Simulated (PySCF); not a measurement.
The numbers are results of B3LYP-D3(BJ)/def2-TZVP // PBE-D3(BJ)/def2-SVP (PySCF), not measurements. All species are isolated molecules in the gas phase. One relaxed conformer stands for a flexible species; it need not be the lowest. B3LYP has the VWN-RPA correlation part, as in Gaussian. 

Reference species: [Zn(CH3)(N(CH3)2)] (neutral, multiplicity 1).

```json
{
 "charge on the central atom (meta-Löwdin)": "1.07 e",
 "HOMO": "-5.37 eV",
 "coordination_number": "2",
 "charge on the central atom (Mulliken)": "0.29 e"
}
```

After one change: the charge on the central atom (meta-Löwdin) rises by 0.07 e; the HOMO decreases by 2.35 eV; the coordination number hardly moves; the charge on the central atom (Mulliken) increases by 0.19 e.

Q: Which change was made? The new species is one of these.
A. [Zn(CH3)(OH)]
B. [Zn(CH3)(OCH3)]
C. [Zn(CH3)2]
D. [Zn(CH3)(SH)]

A: A, [Zn(CH3)(OH)]
